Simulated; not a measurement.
A nudged elastic band was laid between two geometries of BF2HS + H4Si (10 atoms, charge 0, multiplicity 1).

Method: RKS B3LYP-D4/def2-SVP.

- movable images: 5
- climbing image: yes
- spring: 5.0 eV/Å²
- optimiser: quadratic models (default)
- start path: through a guess of the saddle point
- force threshold: 0.03 eV/Å
- iteration limit: 60
- end points: relaxed

Image 0:

```xyz
10
Properties=species:S:1:pos:R:3
B 0.600 -1.450 -0.714
S 1.351 -0.925 -2.273
F -0.719 -1.490 -0.612
F 1.319 -1.797 0.341
H 0.046 1.343 -0.003
Si -1.040 1.341 1.019
H 2.625 -1.057 -1.835
H -1.052 2.660 1.715
H -2.352 1.114 0.351
H -0.779 0.260 2.010
```

Image 6:

```xyz
10
Properties=species:S:1:pos:R:3
B -0.138 -1.283 0.354
S 1.015 0.198 -2.115
F -0.892 -2.158 -0.295
F 1.092 -1.683 0.659
H 0.844 1.489 -1.751
Si -0.881 0.491 1.013
H 2.179 0.099 -1.435
H 0.221 1.481 1.205
H -1.863 1.047 0.038
H -1.577 0.320 2.327
```

(1) Which bonds break or form, and what moves?

(2) Give the energies along the band, and the barrier.

(3) What is the geometry of the highest image?

Results:

(1) Bonds broken: B1–S2, H5–Si6. Bonds formed: B1–Si6, S2–H5. BF2HS + H4Si becomes BF2H3Si + H2S.

(2) The run converged. The highest image is number 4 of 0 to 6, 2.07 eV above the first end and 1.29 eV above the last; the last end lies 0.78 eV above the first. Neighbouring images differ by up to 1.6 eV, so the band resolves the path poorly. A vibrational analysis at the climbing image gives one clearly imaginary mode, 948i cm⁻¹: a first-order saddle point. The orbitals stay closed-shell, which can raise the energy where a bond breaks towards radicals; this wasn't checked here.

```csv
image,path coordinate (Å),energy (eV),B1–S2 (Å),H5–Si6 (Å),B1–Si6 (Å)
0,0.00,0.00,1.81,1.49,3.67
1,0.92,0.01,1.81,1.49,3.64
2,1.83,0.07,1.81,1.48,3.41
3,2.75,0.49,1.85,1.51,2.87
4,3.66,2.07,2.17,1.95,2.21
5,4.76,1.00,2.92,2.66,2.04
6,5.85,0.78,3.10,3.41,2.03
```

(3) 
```xyz
10
Properties=species:S:1:pos:R:3
B 0.158 -0.952 -0.153
S 1.039 -0.309 -2.031
F -0.821 -1.819 -0.468
F 1.159 -1.352 0.656
H 0.185 0.305 -0.774
Si -0.805 0.778 0.836
H 2.182 0.088 -1.426
H 0.135 1.874 1.203
H -1.975 1.327 0.096
H -1.257 0.059 2.062
```

Run time: 7.1 min on 2 threads of Arm Neoverse N1, on a shared host, peak memory 0.22 GiB.
